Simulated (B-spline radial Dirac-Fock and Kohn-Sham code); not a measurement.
# X-ray lines that fill the 3d5/2 vacancy in Ac³⁺

System: Ac³⁺, configuration [Xe] 4f14 5d10 6s2 6p6, inside a Watson sphere of charge -3 and radius 2.4 Å (a model of the Madelung potential; inside it an electron's potential energy is raised by 18.0 eV).

Method: one-electron (LDA, Dirac) transition rates at Dirac-Fock energies. Computed with a radial atomic solver.

| line | multipole | energy (eV) | width (meV) | share (%) |
| --- | --- | --- | --- | --- |
| M5-N3 | E1 | 2291.2 | 3.76 | 2.84 |
| M5-N6 | E1 | 2904.6 | 6.22 | 4.68 |
| M5-N7 | E1 | 2913.2 | 122 | 91.7 |
| M5-O3 | E1 | 3045.7 | 0.836 | 0.630 |
| M5-P3 | E1 | 3208.1 | 0.150 | 0.113 |

The listed lines hold 100.0 % of the radiative rate. The radiative width is 0.133 eV in the length form and 0.133 eV in the velocity form; the two differ because the transition energies are not eigenvalue differences of the potential that gave the orbitals.
